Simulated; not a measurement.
The numbers below are computed, except where a source is named.
Bk VII, configuration [Xe] 4f14 5d10 5f6 6s1 6p6 (not the ground configuration). Code: a radial shooting solver on a logarithmic mesh with Libxc functionals. Model: scalar-relativistic Kohn-Sham, BLYP, spin-polarised, spherical densities, finite nucleus; open shells are filled with parallel spins first (spin-orbit coupling, left out, can overturn this in heavy ions); Fermi nuclear charge, rms radius 5.82 fm (estimated from 0.836 A^(1/3) + 0.57 fm).

Unscreened Slater integrals over Kohn-Sham orbitals (hartree). They are taken over the spin-up orbitals.

integral      value
F0(5f,5f)   0.86409
F2(5f,5f)   0.44055
F4(5f,5f)   0.29140
F6(5f,5f)   0.21530
F0(5f,6p)   0.68274
F2(5f,6p)   0.30423
G2(5f,6p)   0.18166
G4(5f,6p)   0.13949
F0(5f,6s)   0.76851
G3(5f,6s)   0.23314
F0(5f,5d)   0.97569
F2(5f,5d)   0.48085
F4(5f,5d)   0.31518
G1(5f,5d)   0.58237
G3(5f,5d)   0.36265
G5(5f,5d)   0.25991
F0(6p,6p)   0.60225
F2(6p,6p)   0.33243
F0(6p,6s)   0.64839
G1(6p,6s)   0.40820
F0(6p,5d)   0.72579
F2(6p,5d)   0.25502
G1(6p,5d)  0.074349
G3(6p,5d)  0.072601
F0(6s,6s)   0.71400
F0(6s,5d)   0.83369
G2(6s,5d)   0.14620
F0(5d,5d)    1.1490
F2(5d,5d)   0.60942
F4(5d,5d)   0.41643

Derived for the open shells (J is the average intra-shell exchange parameter used in DFT+U). 5f: F4/F2 = 0.661, F6/F2 = 0.489, J = (286 F2 + 195 F4 + 250 F6)/6435 = 0.03677 hartree.

The run behind this took 0.35 s on one thread (processor not recorded).
